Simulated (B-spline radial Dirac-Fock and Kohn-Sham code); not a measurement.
The computed values come from a radial atomic solver: Dirac-Fock (average of configuration) total-energy differences with a finite nucleus, the Breit interaction including its frequency dependence, and self-energy and vacuum-polarisation corrections. Electron correlation is not included.

Question: Identify the element and charge state from the binding energies below (tabulated ground configuration; the least bound level is included).

```csv
level,binding energy (eV)
2s,29908.7
3p1/2,8480.3
3d3/2,6363.4
4p3/2,2814.9
4d3/2,2500.1
4f5/2,2014.4
4f7/2,1993.6
```

Answer: Md⁴¹⁺: Z = 101 with 60 electrons, [Kr] 4d10 4f14.

Question: An atom or ion in its tabulated ground configuration has these computed binding energies (the last is its least bound level). Which is it?

| level | binding energy (eV) |
| --- | --- |
| L1 | 5733.3 |
| M2 | 1081.8 |
| M3 | 1013.7 |
| M5 | 737.9 |
| N3 | 182.8 |
| N5 | 87.72 |
| O3 | 22.21 |

Answer: Cs⁺: Z = 55 with 54 electrons, [Kr] 4d10 5s2 5p6.
